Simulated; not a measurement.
Yb VII, 64 electrons, occupied as [Kr] 4d10 4f(5/2: 6, 7/2: 5) 5s2 5p(1/2: 1, 3/2: 4) (not the ground configuration).

Calculated with a radial shooting solver on a logarithmic mesh with Libxc functionals: Dirac Kohn-Sham, relativistic LDA (MacDonald-Vosko exchange, VWN5 correlation), spin-unpolarised, spherical densities, finite nucleus; Fermi nuclear charge, rms radius 5.3108 fm.

Energy parts (hartree):
| part | energy |
|---|---|
| total | -14030.2262 |
| kinetic | 15527.6135 |
| electron-nucleus | -34590.4203 |
| Hartree | 5288.6342 |
| exchange-correlation | -256.0536 |

Orbitals (lengths in bohr, moments of r in powers of bohr; <r^-3> diverges for s and p1/2; r(90%) holds 90 % of the orbital's charge):
orbital  occ.  eigenvalue (hartree)  r(90%)  <r^-3>       <r^4>      <r>
1s1/2       2             -2235.743  0.0359       -   7.683e-07  0.01975
2s1/2       2             -382.1677   0.130       -   0.0001173  0.08306
2p1/2       2             -365.0986   0.114       -  0.00007123  0.06895
2p3/2       4             -327.0938   0.124   13360  0.00009901  0.07641
3s1/2       2             -89.10924   0.319       -    0.004403   0.2170
3p1/2       2             -81.49743   0.311       -    0.003918   0.2067
3p3/2       4             -73.42666   0.330    2951    0.005005   0.2206
3d3/2       4             -60.35258   0.302   506.7    0.003464   0.1938
3d5/2       6             -58.57997   0.308   439.3    0.003736   0.1981
4s1/2       2             -20.48161   0.701       -      0.1049   0.4876
4p1/2       2             -17.38506   0.720       -      0.1159   0.4945
4p3/2       4             -15.52941   0.765   678.8      0.1482   0.5262
4d3/2       4             -10.39637   0.822   101.2      0.1955   0.5478
4d5/2       6             -10.05290   0.838   86.14      0.2113   0.5587
5s1/2       2              -5.15264    1.61       -       2.883    1.127
5p1/2       1              -4.20453    1.75       -       4.055    1.219
5p3/2       4              -3.89695    1.86   112.7       5.117    1.294
4f5/2       6              -3.71408    1.08   14.95      0.6276   0.6564
4f7/2       5              -3.65608    1.10   14.34      0.6599   0.6645

The highest occupied level is 4f7/2 at -99.487 eV. The electron density at the nucleus is 1.013e+06 e/bohr^3. The density falls to 0.001 e/bohr^3 at r = 2.71 bohr.

Run time: the calculation behind this took 0.18 s (wall time) on one thread (processor not recorded).
